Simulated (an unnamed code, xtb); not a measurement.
# Relative energy of two isomers of C4H5BF2

Structure a: `FB(F)[C@@H]1C=CC1`, a singlet. Structure b: `CC#CCB(F)F`, a singlet. Both are isolated molecules in the gas phase, relaxed with B3LYP/def2-SVP; the shapes shown needn't be the lowest conformers.

a (Å):

```xyz
12

C    -0.3170    0.1978    0.3480
C     0.5132    0.8791    1.4457
C     0.9970   -0.2711    1.9410
C     0.2369   -1.1421    0.9625
B     0.1526    0.5986   -1.0908
F    -0.4397    1.5752   -1.7658
F     1.1859    0.0219   -1.6881
H    -1.4068    0.3390    0.4602
H     0.6494    1.9339    1.7010
H     1.6876   -0.5059    2.7554
H     0.8468   -1.7615    0.2846
H    -0.5477   -1.7763    1.4086
```

b (Å):

```xyz
12

C     0.3592    1.5152   -1.5054
C     0.2348    0.8494   -0.2120
C     0.1261    0.3075    0.8681
C     0.0166   -0.3969    2.1492
B     0.5409   -1.8683    1.9354
F     1.8152   -2.1815    2.0989
F    -0.2687   -2.8472    1.5679
H    -0.6264    1.6550   -1.9794
H     0.8227    2.5102   -1.4005
H     0.9828    0.9292   -2.2009
H    -1.0326   -0.4098    2.4918
H     0.6168    0.1151    2.9212
```

Q: Estimate which is lower in electronic energy at CCSD(T)/def2-SVP + ΔMP2/def2-TZVPP, and by roughly how much.

A: Too close to call at this level: CCSD(T)/def2-SVP + ΔMP2/def2-TZVPP gives E(b) − E(a) = −3.64 kJ/mol.

Level by level:

| level | geometry | E(b) − E(a) (kJ/mol) | departure from the last row (kJ/mol) | job, with rough time for the two |
| --- | --- | --- | --- | --- |
| B3LYP/def2-SVP | B3LYP/def2-SVP | −10.42 | −6.77 | optimisation, 1.7 min |
| HF/def2-SVP | B3LYP/def2-SVP | −25.11 | −21.46 | part of the CCSD(T) run |
| MP2/def2-SVP | B3LYP/def2-SVP | −9.69 | −6.05 | part of the CCSD(T) run |
| CCSD(T)/def2-SVP | B3LYP/def2-SVP | −4.03 | −0.39 | single point |
| CCSD(T)/def2-SVP + ΔMP2/def2-TZVPP | B3LYP/def2-SVP | −3.64 |  | single point, 76 s |

As drawn, b has 1 C≡C in place of 1 C–C, 1 C=C. Structure a has a 4-membered ring, b no ring.

The largest departure from CCSD(T)/def2-SVP + ΔMP2/def2-TZVPP is that of HF/def2-SVP, 21.46 kJ/mol. A small imaginary or near-zero mode remains, so no thermal terms are given. Levels run at GFN2-xTB geometries aren't shown. The last row adds to CCSD(T) the change of the MP2 difference between the two basis sets, here +0.39 kJ/mol.

The correlated steps freeze 7 core orbitals. Codes used: unnamed code, xtb 6.7.1; the last row on 2 threads of Intel(R) Xeon(R) Processor @ 2.70GHz on a shared host.

Wall time of the runs with 12 atoms in the input: unnamed code (10 runs), 0.27 to 80 s each. They ran on 2 threads of Intel Xeon at 2.7 GHz. Each time covers all that its run computed. The machines were shared, so the times are rough. The unnamed code was a development build.
